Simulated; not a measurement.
The gradient vanishes at this geometry of PH4.

```xyz
5

P      0.0000     0.0000     0.5544
H      1.3046     0.0000    -0.1386
H      0.0000     1.3046    -0.1386
H     -1.3046     0.0000    -0.1386
H      0.0000    -1.3046    -0.1386
```
Charge 0, spin multiplicity 2.

Problem. Minimum or saddle, according to frozen-core MP2/def2-TZVP, unrestricted as run?

Solution. First-order saddle, 1106i cm⁻¹. Vibrational wavenumbers (cm⁻¹): 1106i, 611, 611, 988, 1274, 1739, 1966, 1966, 2158. The lowest imaginary mode moves mainly H2, H3, H4, H5. Stepping along it and relaxing lowers the energy by 29.0 kcal/mol: the bonds are kept, in a shape that is four-coordinate with largest angles of 170° and 100° (that point against this one: H–P 1.40/1.51 against 1.48 Å; sorted bond angles differing by up to 46°), and the point group is then C2v (minimum). At the final point <S²> of the reference = 0.78.
